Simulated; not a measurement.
A set of 12 reactions (ligand exchange), with CCSD(T)/CBS values in kJ/mol:

```
                                                                         reaction      ΔE
                                  `CO[SiH](Cl)Cl` + HCl → `Cl[SiH](Cl)Cl` + CH₃OH    21.3
                                                  `SCBCl` + CH₃OH → `COBCS` + HCl   -58.9
                      `OB(Cl)O[SiH3]` + `N[SiH2]F` → `F[SiH2]N[SiH3]` + `OB(O)Cl`    36.4
                                        `CB[SiH2]S` + `FCS` → `CBSCF` + `[SiH3]S`  -114.4
                            `FCC[SiH3]` + `NC(O)(O)F` → `OC(O)(F)N[SiH3]` + `CCF`   -52.6
                                 `[BH2][AlH][BH]O` + `BS` → `BSB` + `O[BH][AlH2]`   -94.6
`[F][GeH2][O][GeH3]` + `[CH3][AlH][SH]` → `[CH3][AlH][S][GeH3]` + `[OH][GeH2][F]`   -16.7
                         `O[SiH2][S][GeH3]` + `CCN` → `CC[NH][GeH3]` + `O[SiH2]S`    47.4
                                                `COBCCl` + HCl → `ClBCCl` + CH₃OH    56.7
                                          `OCN[SiH2]O` + H–F → `OCN[SiH2]F` + H₂O   -48.1
                     `C#C[SiH2]O` + `C[NH][GeH3]` → `C[N]([GeH3])[SiH2]O` + `C#C`   -37.5
                                  `CO[Si](C)(N)O` + HCl → `C[Si](N)(O)Cl` + CH₃OH    -0.4
```

Program: an electronic-structure code. Geometries: PBE0-D4/def2-TZVP. ΔE: electronic, gas phase. CCSD(T)/CBS adds triple-zeta CCSD(T) − MP2 to the extrapolated MP2 energy (def2 sets, frozen cores). This one scheme is used for every species. DFT in def2-TZVPP. B3LYP here is the variant with VWN-RPA as its local correlation; programs differ in this. For Ge outer-core shells are correlated without core-valence functions, which leaves a few kJ/mol of doubt a bond. Scalar relativity is left out up to krypton. One conformer a species, not always the lowest.

**Question.** Give the mean, mean absolute and largest difference (level minus CCSD(T)/CBS, kJ/mol) for: PBE-D4, PBE0-D4, B3LYP-D4, ωB97X-V, ωB97M-V, PBE, r2SCAN, PBE0, SCS-MP2/def2-TZVPP, CCSD(T)/def2-TZVPP, HF/def2-QZVPP, MP2/def2-QZVPP, SCS-MP2/def2-QZVPP, CCSD/CBS(def2). (An estimate is asked.)

**Answer.** Computed: 
| level | mean | mean absolute | largest |
| --- | --- | --- | --- |
| PBE-D4 | -0.1 | 6.0 | 9.7 |
| PBE0-D4 | -0.1 | 5.1 | -8.0 |
| B3LYP-D4 | 0.8 | 2.0 | -3.8 |
| ωB97X-V | 0.9 | 1.4 | 3.5 |
| ωB97M-V | -0.1 | 0.7 | 1.6 |
| PBE | 0.2 | 6.9 | 13.9 |
| r2SCAN | 0.3 | 3.0 | 8.5 |
| PBE0 | 0.1 | 5.8 | 11.3 |
| SCS-MP2/def2-TZVPP | -0.4 | 3.0 | 6.7 |
| CCSD(T)/def2-TZVPP | 0.9 | 2.3 | 4.7 |
| HF/def2-QZVPP | 2.8 | 6.9 | 17.9 |
| MP2/def2-QZVPP | -2.3 | 2.9 | -11.1 |
| SCS-MP2/def2-QZVPP | -0.8 | 2.7 | -7.6 |
| CCSD/CBS(def2) | 0.7 | 1.3 | 2.4 |

The largest T1 diagnostic in the set is 0.015, for `BS` (customary mark 0.02).

CCSD(T)/CBS is a level of theory with its own doubt, and the functionals carry their triple-zeta basis error, so these figures describe this set and don't rank the functionals.

Wall-clock times of runs on species here (2 to 15 atoms): PBE-D4/def2-TZVPP single point (42 runs), 0.2 to 8.5 s each on 2 to 4 threads, plus one NVIDIA H100 GPU for 2 of the runs; B97M-V/def2-TZVPP single point (33 runs), 0.45 to 29 s each on 2 to 4 threads; MP2/def2-QZVPP single point (32 runs), 3.4 to 43 s each on 2 to 4 threads, plus one NVIDIA H100 GPU for 3 of the runs; PBE0-D4/def2-TZVP vibrational analysis (33 runs), 0.8 s to 4.8 min each on 2 to 4 threads, plus one NVIDIA H100 GPU for 2 of the runs. They ran on various AMD EPYC, Arm Neoverse and Intel Xeon processors (where recorded). Some hosts and some GPUs were shared with other jobs. The program was a development build.
